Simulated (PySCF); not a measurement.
Two species compared at the same levels of theory.

First species: C6H9OPS.
SMILES: `c1sc(OC)c(CC)p1`

Second species: 2-(trifluoroacetyl)thiophene, C6H3F3OS.
SMILES: `O=C(c1cccs1)C(F)(F)F`

Levels: PBE0/pcSseg-1 for dipole moment, HOMO energy, LUMO energy and HOMO–LUMO gap; GFN2-xTB for rotational constant A and rotational constant C. Geometries: GFN2-xTB. All species are isolated and taken at one optimised geometry, non-relativistic unless stated. Electronic properties by PySCF.

The conformers computed, where there is a choice (atom-mapped SMILES and torsion angles):
- `[CH3:1][CH2:2][c:3]1[p:4][cH:5][s:6][c:7]1[O:8][CH3:9]`: C1–C2–C3–P4 -89°, S6–C7–O8–C9 -1°
- `[O:1]=[C:2]([c:3]1[cH:4][cH:5][cH:6][s:7]1)[C:8]([F:9])([F:10])[F:11]`: O1–C2–C3–C4 180°, O1–C2–C8–F9 -1°

Values for the first species:

```
Dipole moment         : 2.63 D
HOMO energy           : -6.30 eV
LUMO energy           : -1.09 eV
HOMO–LUMO gap         : 5.21 eV
Rotational constant A : 1.399 GHz
Rotational constant C : 0.698 GHz
```

(1) Estimate the same properties for the second species, and the change in each.

Answers

(1) 
```tsv
property	first	second	second less first
dipole moment	2.63 D	4.50 D	+1.87 D
HOMO energy	-6.30 eV	-7.84 eV	-1.54 eV
LUMO energy	-1.09 eV	-2.66 eV	-1.57 eV
HOMO–LUMO gap	5.21 eV	5.18 eV	-0.03 eV
rotational constant A	1.399 GHz	2.034 GHz	+0.635 GHz
rotational constant C	0.698 GHz	0.550 GHz	-0.148 GHz
```

On the first: A dipole of 2.63 D is allowed in C1, and pure rotational transitions are dipole-allowed. The dipole matches unit charges of opposite sign 0.55 Å apart (1 e·Å = 4.8032 D).

On the second: The dipole equals about 15.0 × 10⁻³⁰ C·m (1 D = 3.33564 × 10⁻³⁰ C·m).

Of two timed runs behind this (PBE0/pcSseg-1 NMR shielding; inputs of 14 to 18 atoms), the shorter needed 60 s of wall time and the longer 2.5 min, on one thread (processor not recorded).
